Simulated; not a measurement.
A geometry optimisation was started from the structure below. CH8Si3, drawn as [SiH2]=C([SiH3])[SiH3].

```xyz
12

Si    -1.3906    -1.0057    -0.3620
Si     1.6169    -0.4164     0.5213
Si    -0.2957     1.8357    -0.2067
C     -0.0338     0.1946    -0.0227
H     -0.9697    -1.9221    -1.4318
H     -2.6091    -0.2954    -0.7800
H     -1.6706    -1.7772     0.8578
H      1.9355     0.1484     1.8409
H      2.6370     0.0033    -0.4508
H      1.6016    -1.8843     0.6095
H     -1.6112     2.3294    -0.6406
H      0.7898     2.7898     0.0652
```
Charge 0, spin multiplicity 1.

The numbers are results of B3LYP (VWN5)/def2-TZVP, restricted, not measurements.

After 7 energy evaluations the energy has fallen by 2.09 kcal/mol and the intended bonds are there. The end point (Cs): first-order saddle, 119i cm⁻¹. The lowest imaginary mode moves mainly H8, H9, H10. The symmetry of the start probably held the run here.
Pushed off the saddle, the structure relaxes by a further 1.53 kcal/mol and now the bonds are those of the previous point (now against before: another conformation or arrangement). The end point (C2v): minimum.

Final geometry:
Bond lengths (Å): Si1–C4 1.853, Si1–H5 1.486, Si1–H6 1.485, Si1–H7 1.486, Si2–C4 1.853, Si2–H8 1.486, Si2–H9 1.485, Si2–H10 1.486, Si3–C4 1.706, Si3–H11 1.476, Si3–H12 1.476; angles (°): C4–Si1–H5 111.1, C4–Si1–H6 110.7, C4–Si1–H7 111.1, H5–Si1–H6 108.3, H5–Si1–H7 107.2, H6–Si1–H7 108.3, C4–Si2–H8 111.1, C4–Si2–H9 110.7, C4–Si2–H10 111.1, H8–Si2–H9 108.3, H8–Si2–H10 107.2, H9–Si2–H10 108.3, C4–Si3–H11 123.3, C4–Si3–H12 123.3, H11–Si3–H12 113.4, Si1–C4–Si2 120.5, Si1–C4–Si3 119.8, Si2–C4–Si3 119.8.

Bonds are judged by distance (1.2 times the sum of covalent radii, 1.32 for bridging hydrogen, 1.5 where pieces are held stiffly; atoms across a flat four-ring of two O, N, S or halogen bridges, and doubly bridged s-block atoms, are not joined).
